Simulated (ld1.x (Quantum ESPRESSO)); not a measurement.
**Pseudopotential generation for titanium: TM, LDA (PZ), scalar-relativistic.**

| Property | Result |
| --- | --- |
| Element | titanium |
| Generator | ld1.x (Quantum ESPRESSO) 7.5 |
| Type | norm-conserving Troullier–Martins (Kleinman–Bylander form) |
| Functional | LDA (PZ) |
| Relativity | scalar-relativistic |
| Frozen core | [Ne] |
| Valence charge | 12 |
| Reference configuration | 3s2 3p6 3d2 4s1 4p0 (charge +1) |
| Partial waves | 3s (bound): rc 1.20 bohr; 3p (bound): rc 1.35 bohr; 3d (bound): rc 1.22 bohr |
| Local potential | all-electron potential smoothed inside 1.50 bohr (lloc = -2) |
| Core correction | a·sin(br)/r model core, default radius (core density twice the valence density) |

Occupied shells without a wave of their own: 4s. They enter only through the test configuration that unscreens the potential, and ld1.x also counts them in the model core charge.

All-electron outer shells of the reference configuration (LDA (PZ), scalar-relativistic, ld1.x):

```csv
shell,level (eV),outermost node (bohr),outermost maximum (bohr)
2p,-451.32,–,0.22
3s,-69.63,0.40,0.87
3p,-46.15,0.37,0.90
3d,-11.64,–,0.97
4s,-10.60,1.24,2.74
4p,-6.78,1.37,3.31
```

(1) Estimate the cutoffs (Ry, on a coarse ladder) from which the occupation-weighted sum of valence levels, in a spherical-Bessel basis at the reference potential, stays within 10 and 1 mRy of its value at 400 Ry.

(2) What does a ghost test show?

(3) Tests: 3s2 3p6 3d2 4s2 4p0; 3s2 3p6 3d2 4s0 4p0; 3s2 3p6 3d1 4s0 4p0; 3s2 3p6 3d2 4s0 4p1; 3s2 3p6 3d1 4s2 4p1; 3s2 3p6 3d1 4s2 4p0; 3s2 3p5 3d2 4s2 4p0. Which has the largest error in its energy relative to the reference configuration, and how large is it?

Answers

(1) 110 Ry and 160 Ry.

(2) No extra level below or beside the all-electron valence levels (s, p, d, f tested).

(3) 3s2 3p6 3d1 4s0 4p0, with -1963 meV (all-electron minus pseudo) on +40.99 eV.

ld1.x takes every shell without a wave as core, so the model core holds the 4s electrons as well and exchange and correlation see them twice. This cancels in the reference configuration, but the file is broken for other ones, and its errors say nothing about a proper core correction.

The run behind this took 2.1 s of wall time on one thread (processor not recorded).
